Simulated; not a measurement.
## Molecular dynamics of CH8AlClSi2

input.yaml

```yaml
crystal:
  periodic: [false, false, false]
  atoms:
    - { symbol: Si, position_ang: [-2.174305, 0.813707, 0.114554] }
    - { symbol: Al, position_ang: [-0.051569, 1.156993, 0.883853] }
    - { symbol: C, position_ang: [1.365702, -0.00856, 0.323075] }
    - { symbol: Si, position_ang: [1.244277, -1.650302, -0.572574] }
    - { symbol: Cl, position_ang: [1.457887, 1.428725, -0.975373] }
    - { symbol: H, position_ang: [-2.795565, 2.0205, -0.382143] }
    - { symbol: H, position_ang: [-2.260342, -0.152694, -0.956378] }
    - { symbol: H, position_ang: [-3.046617, 0.323587, 1.158665] }
    - { symbol: H, position_ang: [0.335079, 2.183046, 1.902654] }
    - { symbol: H, position_ang: [2.324524, 0.094862, 0.855892] }
    - { symbol: H, position_ang: [2.407022, -1.890479, -1.393724] }
    - { symbol: H, position_ang: [0.055317, -1.681114, -1.387629] }
    - { symbol: H, position_ang: [1.15889, -2.672873, 0.443927] }
basis:
  gaussian: { orbitals: STO-3G }
hamiltonian:
  xc: pbe0
  dispersion: d4
md:
  timestep: 0.5
  n_steps: 150
  ensemble: nve
  temperature: 1000.0
  initial_velocities: maxwell_boltzmann
  seed: 842875
```

Command:

```bash
$ dft run input.yaml --threads 1 --pin off --max-ram 2048MiB --backend cpu --events-out ev --progress --plain --runs-dir out
```

It starts from a relaxed structure.

Output, in part (step lines, the closing report, with atoms numbered from 0):

```
md step     0: t =     0.00 fs  T =  1000.0 K  F+E_penalty+E_count = -35617.73051389 eV  E_kin = 1.421860 eV  conserved = -35616.30865390 eV  (19 SCF iters)
[... lines left out ...]
Total energy: -35617.21416489 eV, -1308.9084783450 hartree
Atom 0 at    -2.313912     0.868787     0.217981 Å, force     2.253362     0.615958     0.777587 eV/Å
Atom 1 at    -0.062705     1.204250     0.823582 Å, force    -1.555505    -1.184330    -1.306634 eV/Å
Atom 2 at     1.343189    -0.039525     0.329869 Å, force    -0.214463     1.263570    -0.740061 eV/Å
Atom 3 at     1.362860    -1.710128    -0.559061 Å, force    -0.429307     0.587237    -1.465392 eV/Å
Atom 4 at     1.489834     1.408559    -1.040668 Å, force    -0.267798    -0.427442     0.672497 eV/Å
Atom 5 at    -3.147348     1.238583     1.329801 Å, force    -0.343960     0.343370    -0.155001 eV/Å
Atom 6 at    -2.621207     1.547136    -1.006345 Å, force    -0.494283     0.149785    -0.127433 eV/Å
Atom 7 at    -2.544573    -0.505864     0.061129 Å, force    -0.382178    -1.132557    -0.406045 eV/Å
Atom 8 at     0.222934     2.261499     1.775712 Å, force     0.643728     0.748913     0.742599 eV/Å
Atom 9 at     2.225333     0.210844     0.939056 Å, force     0.442075    -0.523521    -0.207310 eV/Å
Atom 10 at     2.148987    -2.526401     0.243823 Å, force     0.852420    -1.057267     0.958299 eV/Å
Atom 11 at     1.904841    -1.828012    -1.954547 Å, force    -0.430918     0.603870     1.266944 eV/Å
Atom 12 at     0.017903    -2.227494    -0.576896 Å, force    -0.073173     0.012415    -0.010051 eV/Å
Dipole moment:     0.159781    -0.272190     0.223740 e Å
```

The steps, from the saved trajectory:

| time (fs) | T (K) | potential energy less start (eV) | conserved less start (meV/atom) |
| --- | --- | --- | --- |
| 0.0 | 1000 | 0.000 | 0.00 |
| 2.5 | 647 | 0.508 | 0.45 |
| 5.0 | 560 | 0.630 | 0.30 |
| 7.5 | 506 | 0.705 | 0.24 |
| 10.0 | 398 | 0.863 | 0.52 |
| 12.5 | 728 | 0.388 | 0.07 |
| 15.0 | 572 | 0.615 | 0.42 |
| 17.5 | 616 | 0.549 | 0.28 |
| 20.0 | 604 | 0.566 | 0.18 |
| 22.5 | 405 | 0.853 | 0.52 |
| 25.0 | 669 | 0.472 | 0.10 |
| 27.5 | 558 | 0.634 | 0.41 |
| 30.0 | 599 | 0.573 | 0.27 |
| 32.5 | 565 | 0.622 | 0.24 |
| 35.0 | 415 | 0.837 | 0.43 |
| 37.5 | 533 | 0.666 | 0.17 |
| 40.0 | 438 | 0.805 | 0.40 |
| 42.5 | 543 | 0.653 | 0.28 |
| 45.0 | 608 | 0.561 | 0.27 |
| 47.5 | 587 | 0.592 | 0.34 |
| 50.0 | 567 | 0.618 | 0.20 |
| 52.5 | 384 | 0.881 | 0.42 |
| 55.0 | 459 | 0.773 | 0.25 |
| 57.5 | 459 | 0.774 | 0.35 |
| 60.0 | 575 | 0.608 | 0.30 |
| 62.5 | 647 | 0.504 | 0.21 |
| 65.0 | 525 | 0.681 | 0.38 |
| 67.5 | 548 | 0.647 | 0.26 |
| 70.0 | 477 | 0.748 | 0.37 |
| 72.5 | 572 | 0.613 | 0.31 |
| 75.0 | 639 | 0.516 | 0.22 |

All steps were run. The conserved energy stayed within 0.55 meV per atom of its start (net change 0.22 meV per atom), so the integration is sound. The temperature averaged 0.53 of the 1000 K drawn at the start: a run that starts near a minimum puts about half its kinetic energy into the potential. A run of 0.075 ps of so small a system gives no equilibrium averages. Limits of this set-up: minimal basis.

The same pairs are bonded in the first frame and the last. Pairs count as bonded within 1.25 times the sum of covalent radii (0.12 Å more for H–H).

Last frame:

```xyz
13
Properties=species:S:1:pos:R:3
Si -2.314 0.869 0.218
Al -0.063 1.204 0.824
C 1.343 -0.040 0.330
Si 1.363 -1.710 -0.559
Cl 1.490 1.409 -1.041
H -3.147 1.239 1.330
H -2.621 1.547 -1.006
H -2.545 -0.506 0.061
H 0.223 2.261 1.776
H 2.225 0.211 0.939
H 2.149 -2.526 0.244
H 1.905 -1.828 -1.954
H 0.018 -2.228 -0.577
```

The run took 15 min on 1 thread of Arm Neoverse N1 (shared host), peak memory 0.14 GiB.
